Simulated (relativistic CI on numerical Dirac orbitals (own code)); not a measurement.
Sg3+: what numerical and physical settings do to a radial Dirac CI calculation

Reference input:

```
atom Sg  Z=106  charge=3  electrons=103
nucleus A=269  rms_radius_fm=5.9666
hamiltonian dirac-coulomb  breit=on  qed=on  c_scale=1
orbitals kli  potential=per-configuration
slater_scale 1
correlation none
mixing on
grid step=0.0125 r_max=80.9
scf mixing=0.4 start=green max_iterations=150 tolerance=2e-08 node_fill=0.05
configurations
  [Rn] 5f14 6d3
  [Rn] 5f14 6d 7s2
  [Rn] 5f14 6d2 7p
  [Rn] 5f14 6d 7s 7p
  [Rn] 5f14 6d2 6f
end
```

Computed lowest total energy -40611.88014 Ha, first excitation 6499.4 cm⁻¹, 65 SCF steps. Runs with settings changed; * marks those that are bad on purpose (the QED terms keep the true α when c is scaled):

```csv
Changed,Outcome,Lowest level,ΔE (Ha),First excitation (cm⁻¹),SCF steps,Message
"grid step 0.03, Breit term off",converged,6d3 4F_3/2,-64.1,6752.2,65,
"iteration limit 30, speed of light × 1.25, SCF tolerance 1e-10",converged,6d3 4F_3/2,2120,4047.2,79,
"grid step 0.04, SCF tolerance 1e-10",converged,6d3 4F_3/2,0.00117,6499.3,78,
SCF tolerance 1e-06,converged,6d3 4F_3/2,-1.15e-08,6499.3,58,
end of the grid at 20.23 bohr *,not converged,,,,65,orbital 6f5/2 not found
grid step 0.6 *,refused,,,,0,"the grid has 31 points, outside 40 to 4096"
```

With so few configurations and no correlation, terms lie too far apart (by 10 to 50 % near neutrality), their order can be wrong, and levels of other configurations are missing.
